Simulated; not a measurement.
Reactions of C2H2F3I (`FC(F)C(F)I`).

Computed with an electronic-structure code on PBE0-D4/def2-TZVP structures; ΔE is electronic, products minus reactants. CCSD(T)/CBS is the MP2 limit (def2-TZVPP, def2-QZVPP) plus CCSD(T) − MP2 in def2-TZVPP, frozen cores. This one scheme is used for every species, atoms too. For atomizations the MP2-based limit and the directly extrapolated one differ by several kJ/mol either way, and by 10 to 25 for some Ge, Se and Sn compounds, so smaller differences from it don't rank the levels. Functionals use def2-TZVPP. No spin–orbit coupling; open shells (•) take unrestricted orbitals. Spin–orbit coupling would lower the free atoms: a little for C, F; strongly for I. def2 core potentials past Kr. For Br, I outer-core shells are correlated without core-valence functions, so the limit isn't a true one: a few kJ/mol of doubt a bond, and 10 to 20 or more in all where bonds break to atoms. Scalar relativity is left out up to krypton. Each species was taken in one conformer, which may not be the lowest.

```json
{"reaction": "`FC(F)C(F)I` → `F[C]F` + `FCI`", "CCSD(T)/CBS(def2) (kcal/mol)": "59.3"}
{"reaction": "`FC(F)C(F)I` + `OCO` → `OCOC(F)F` + `FCI`", "CCSD(T)/CBS(def2) (kcal/mol)": "?"}
{"reaction": "`FC(F)C(F)I` → `F[CH]F`• + `F[CH]I`•", "CCSD(T)/CBS(def2) (kcal/mol)": "96.5"}
{"reaction": "`FC(F)C(F)I` + H₂ → `FCC(F)I` + H–F", "CCSD(T)/CBS(def2) (kcal/mol)": "-19.6"}
{"reaction": "`FC(F)C(F)I` + HCl → `FC(F)C(Cl)I` + H–F", "CCSD(T)/CBS(def2) (kcal/mol)": "-5.3"}
{"reaction": "`FC(F)C(F)I` + CH₃OH → `COC(F)C(F)F` + HI", "CCSD(T)/CBS(def2) (kcal/mol)": "-4.0"}
{"reaction": "`FC(F)C(F)I` → 2 C• + 3 F• + 2 H• + I•", "CCSD(T)/CBS(def2) (kcal/mol)": "?"}
{"reaction": "`FC(F)C(F)I` + `OCF` → `FCOC(F)C(F)F` + HI", "CCSD(T)/CBS(def2) (kcal/mol)": "-1.9"}
{"reaction": "`FC(F)C(F)I` + HBr → `FC(Br)I` + difluoromethane", "CCSD(T)/CBS(def2) (kcal/mol)": "?"}
{"reaction": "`FC(F)C(F)I` → `FC(F)I` + `[CH]F`", "CCSD(T)/CBS(def2) (kcal/mol)": "92.1"}
```

(1) Fill in the missing values. (Best estimate.)

Largest T1 diagnostic: 0.018, for `[CH]F`.

Results:

(1) Computed: `FC(F)C(F)I` + `OCO` → `OCOC(F)F` + `FCI`: -0.8 kcal/mol; `FC(F)C(F)I` → 2 C• + 3 F• + 2 H• + I•: +695.9 kcal/mol; `FC(F)C(F)I` + HBr → `FC(Br)I` + difluoromethane: +10.1 kcal/mol.

Wall-clock times of runs on species here (2 to 12 atoms): PBE0-D4/def2-TZVPP single point (22 runs), 0.05 to 4.3 s each on 2 to 8 threads, plus one NVIDIA H100 GPU for one of the runs; CCSD(T)/def2-TZVPP single point (22 runs), 0.1 s to 7 min each on 2 to 8 threads, plus one NVIDIA H100 GPU for 2 of the runs; PBE0-D4/def2-TZVP relaxation (22 runs), 0.15 to 36 s each on 2 to 8 threads, plus one NVIDIA H100 GPU for one of the runs; PBE0-D4/def2-TZVP vibrational analysis (19 runs), 0.15 s to 3.1 min each on 2 to 8 threads. They ran on various AMD EPYC and Arm Neoverse processors (where recorded). Some hosts and some GPUs were shared, and the program was a development build.
